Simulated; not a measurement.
A geometry optimisation was started from the structure below. Sn2Br2, start arrangement: trans-bent.

```xyz
4

Sn     0.0000     0.0000    -1.3900
Sn     0.0000     0.0000     1.3900
Br    -2.2533     0.0000    -2.6850
Br     2.2533     0.0000     2.6850
```
Charge 0, spin multiplicity 1.

Problem. What does the optimisation end at, by PBE0-D3(BJ)/def2-TZVP with def2 ECPs, restricted as run?

Solution. After 4 energy evaluations the energy has fallen by 2.64 kcal/mol and the network of the start is kept, and the end is a trans-bent chain Br–Sn–Sn–Br. The end point (C2h): first-order saddle, 41i cm⁻¹. The lowest imaginary mode moves mainly Br4, Br3, Sn2, Sn1. The symmetry of the start probably held the run here.
Displaced along the imaginary mode, the structure relaxes by a further 38.0 kcal/mol and now the atoms rearrange to a network that is three-dimensional, 5 bonds (2 Br with 2 neighbours, 2 Sn with 3 neighbours). Newly counted as bonds: Sn1–Br4 (4.51 → 2.76 Å), Sn2–Br3 (4.51 → 2.76 Å). The end point (C2v): minimum.

Final geometry:
Distances (Å): Sn1–Sn2 2.856, Sn1–Br3 2.764, Sn1–Br4 2.764, Sn2–Br3 2.764, Sn2–Br4 2.764; angles (°): Sn2–Sn1–Br3 58.9, Sn2–Sn1–Br4 58.9, Br3–Sn1–Br4 82.2, Sn1–Sn2–Br3 58.9, Sn1–Sn2–Br4 58.9, Br3–Sn2–Br4 82.2, Sn1–Br3–Sn2 62.2, Sn1–Br4–Sn2 62.2.

Spin–orbit coupling is left out, which matters for heavy atoms. Bonds are judged by distance (1.2 times the sum of covalent radii, 1.32 for bridging hydrogen, 1.5 where pieces are held stiffly; atoms across a flat four-ring of two O, N, S or halogen bridges, and doubly bridged s-block atoms, are not joined).
